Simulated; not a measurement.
A set of 12 reactions (ligand exchange), with CCSD(T)/CBS values in kJ/mol:

| reaction | ΔE |
| --- | --- |
| `[CH3][Zr]([F])([F])[F]` + `CC(C)(C)N` → `CC(C)(C)[NH][Zr]([F])([F])[F]` + CH₄ | -124.4 |
| `O[SiH2][AlH][Cl]` + `F[Si](S)(Cl)Cl` → `O[SiH2]S[Si](F)(Cl)Cl` + `[AlH2][Cl]` | -85.6 |
| `C[N]([SiH3])[AlH][F]` + `[OH][InH][Br]` → `[SiH3][O][InH][Br]` + `C[NH][AlH][F]` | -58.9 |
| `O[SiH](O)[AlH2]` + `CNC` → `CN(C)[SiH](O)O` + `[AlH3]` | -97.5 |
| `C[SiH2][GeH2][F]` + `C[SeH]` → `C[SiH2][Se]C` + `[F][GeH3]` | -51.2 |
| `[BH2][AlH][CH2][SiH3]` + `CBNC` → `BN(C)BC` + `[AlH2][CH2][SiH3]` | -132.9 |
| `[F][Ti]([F])([F])[F]` + NH₃ → `[NH2][Ti]([F])([F])[F]` + H–F | 85.5 |
| `[CH3][Sc]([F])[Cl]` + H–F → `[CH3][Sc]([F])[F]` + HCl | -2.3 |
| `[OH][Al]([Cl])[Cl]` + HCl → `[Cl][Al]([Cl])[Cl]` + H₂O | -22.8 |
| `CB(C)[SiH2]Cl` + `N[Si](O)(O)F` → `O[Si](O)(F)N[SiH2]Cl` + `CBC` | -83.8 |
| `CO[Si](F)(Cl)SC` + HCl → `CS[Si](F)(Cl)Cl` + CH₃OH | 16.8 |
| `FC(F)=N[SiH3]` + `OBS` → `OBS[SiH3]` + `N=C(F)F` | -2.0 |

Program: an electronic-structure code. Geometries: PBE0-D4/def2-TZVP. ΔE: electronic, gas phase. CCSD(T)/CBS is the MP2 limit (def2-TZVPP, def2-QZVPP) plus CCSD(T) − MP2 in def2-TZVPP, frozen cores. This one scheme is used for every species. DFT in def2-TZVPP. def2 core potentials past Kr. For Br, Ge, In, Sc, Se, Ti, Zr outer-core shells are correlated without core-valence functions, which leaves a few kJ/mol of doubt a bond. Scalar relativity is left out up to krypton. Each species was taken in one conformer, which may not be the lowest.

Q: Give the mean, mean absolute and largest difference (level minus CCSD(T)/CBS, kJ/mol) for: PBE-D4, r2SCAN-D4, B2PLYP, PBE, r2SCAN, PBE0, HF/def2-TZVPP, MP2/def2-TZVPP, CCSD/def2-TZVPP, HF/def2-QZVPP, MP2/def2-QZVPP, SCS-MP2/def2-QZVPP, HF/CBS(def2), CCSD/CBS(def2). (An estimate is asked.)

A: The calculation gave: 
```json
{"level": "PBE-D4", "mean": "6.0", "mean absolute": "10.9", "largest": "23.2"}
{"level": "r2SCAN-D4", "mean": "2.5", "mean absolute": "4.3", "largest": "19.7"}
{"level": "B2PLYP", "mean": "1.8", "mean absolute": "4.5", "largest": "14.2"}
{"level": "PBE", "mean": "8.4", "mean absolute": "13.5", "largest": "30.1"}
{"level": "r2SCAN", "mean": "3.1", "mean absolute": "5.2", "largest": "20.5"}
{"level": "PBE0", "mean": "5.8", "mean absolute": "8.9", "largest": "19.3"}
{"level": "HF/def2-TZVPP", "mean": "1.5", "mean absolute": "8.6", "largest": "-19.6"}
{"level": "MP2/def2-TZVPP", "mean": "-3.8", "mean absolute": "5.9", "largest": "-11.5"}
{"level": "CCSD/def2-TZVPP", "mean": "1.7", "mean absolute": "4.0", "largest": "7.9"}
{"level": "HF/def2-QZVPP", "mean": "1.4", "mean absolute": "9.1", "largest": "-20.4"}
{"level": "MP2/def2-QZVPP", "mean": "-4.4", "mean absolute": "5.3", "largest": "-11.4"}
{"level": "SCS-MP2/def2-QZVPP", "mean": "-2.5", "mean absolute": "5.0", "largest": "-8.1"}
{"level": "HF/CBS(def2)", "mean": "1.4", "mean absolute": "9.2", "largest": "-20.5"}
{"level": "CCSD/CBS(def2)", "mean": "0.7", "mean absolute": "1.6", "largest": "4.2"}
```

The largest T1 diagnostic in the set is 0.024, for `[NH2][Ti]([F])([F])[F]` (customary mark 0.02).

CCSD(T)/CBS is a level of theory with its own doubt, and the functionals carry their triple-zeta basis error, so these figures describe this set and don't rank the functionals.

Wall times of runs on species here (2 to 19 atoms): PBE-D4/def2-TZVPP single point (45 runs), 0.2 to 18 s each on 2 to 5 threads, plus one NVIDIA H100 GPU for 5 of the runs; PBE0-D4/def2-TZVPP single point (45 runs), 0.15 to 12 s each on 2 to 5 threads, plus one NVIDIA H100 GPU for 5 of the runs; CCSD(T)/def2-QZVPP single point (10 runs), 0.75 to 87 s each on 2 to 4 threads, plus one NVIDIA H100 GPU for one of the runs; MP2/def2-QZVPP single point (35 runs), 4.2 to 42 s each on 2 to 5 threads, plus one NVIDIA H100 GPU for 5 of the runs; CCSD(T)/def2-TZVPP single point (45 runs), 0.25 s to 10 min each on 2 to 5 threads, plus one NVIDIA H100 GPU for 6 of the runs; PBE0-D4/def2-TZVP vibrational analysis (36 runs), 0.8 s to 5.1 min each on 2 to 4 threads. They ran on various AMD EPYC, Arm Neoverse and Intel Xeon processors (where recorded). Some hosts and some GPUs were shared, and the program was a development build.
